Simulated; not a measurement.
Gas-phase electronic energies from the program, PBE0-D4/def2-TZVP geometries. CCSD(T)/CBS is the MP2 limit (def2-TZVPP, def2-QZVPP) plus CCSD(T) − MP2 in def2-TZVPP, frozen cores. This one scheme is used for every species. DFT in def2-TZVPP. For Ge outer-core shells are correlated without core-valence functions, which leaves a few kJ/mol of doubt a bond. Scalar relativity is left out up to krypton. One conformer a species, not always the lowest.

`F[SiH2]N[SiH3]` + `B[CH2][GeH2][SiH3]` → `F[SiH2][GeH2][SiH3]` + `BCN[SiH3]`  (redistribution)

```
              species  PBE0 energy (Eh)
     `F[SiH2]N[SiH3]`        -736.97982
 `B[CH2][GeH2][SiH3]`       -2434.39689
`F[SiH2][GeH2][SiH3]`       -2759.55489
          `BCN[SiH3]`        -411.76770
```

Work out ΔE.

ΔE = (-2759.55489) + (-411.76770) − (-736.97982) − (-2434.39689) = 0.05412 Eh = +34.0 kcal/mol. CCSD(T)/CBS gives +38.6 kcal/mol.

Largest T1 diagnostic among the species: 0.012.

The D4 term adds +1.4 kcal/mol with B3LYP and +0.7 kcal/mol with PBE0; it sums over pairs of atoms, weighted by their polarisabilities, and B3LYP, whose exchange is more repulsive, gets the larger term. From PBE to PBE0 (25 % exact exchange), in def2-TZVPP and without D4, ΔE moves by +1.4 kcal/mol. In def2-TZVPP, CCSD(T) changes the Hartree–Fock value by +4.2 kcal/mol (the triples alone add +0.8 kcal/mol) and MP2 changes it by +6.8 kcal/mol.

B3LYP here is the variant with VWN-RPA as its local correlation; programs differ in this.

Wall times of runs on species here (10 to 13 atoms): PBE0-D4/def2-TZVPP single point (4 runs), 2.4 to 4.7 s each on 2 to 4 threads; CCSD(T)/def2-TZVPP single point (4 runs), 2 s to 4.8 min each on 2 to 4 threads, plus one NVIDIA H100 GPU for one of the runs. They ran on various AMD EPYC, Arm Neoverse and Intel Xeon processors. The hosts and some GPUs were shared with other jobs. The program was a development build.
